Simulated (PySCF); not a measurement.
## Molecular orbitals of TlAt

RHF at R = 2.950 Å; Tl def2-SVP with ECP60, At def2-SVP with ECP60; scalar-relativistic core potentials (PySCF 2.14). State: ¹Σ⁺ (singlet), closed shell. Only the outer orbitals are listed, counted within each symmetry, core potentials removing the inner ones.

```csv
orbital,occ.,ε (eV),on Tl (%),main shells (%)
8σ,2,-13.54,82,"82 Tl s, 16 At p"
5π,2,-8.67,4,96 At p
5π,2,-8.67,4,96 At p
9σ,2,-8.43,33,"66 At p, 18 Tl p, 14 Tl s"
6π,0,0.38,97,97 Tl p
6π,0,0.38,97,97 Tl p
10σ,0,1.85,94,"93 Tl p, 11 At p"
```

Problem. Which are the highest filled and the lowest empty level, where do they sit, and how wide is the gap?

Solution. Highest filled 9σ at -8.43 eV (in %: 66 At p, 18 Tl p, 14 Tl s); lowest empty 6π at 0.38 eV (in %: 97 Tl p); the gap at RHF is 8.81 eV. An empty level above zero is unbound, and its energy depends on the basis.

```json
{
 "bond order (Mayer)": "0.86",
 "⟨S²⟩": "0.000",
 "charge on Tl (Mulliken, basis-dependent)": "0.49",
 "charge on Tl (Löwdin, basis-dependent)": "0.26",
 "dipole moment (positive dipole means Tl(−)At(+))": "-5.01 D",
 "polarisability along the bond": "120.5 bohr³",
 "polarisability across the bond": "49.1 bohr³"
}
```

Spin–orbit coupling is left out, which matters for elements this heavy, above all for dissociation energies.
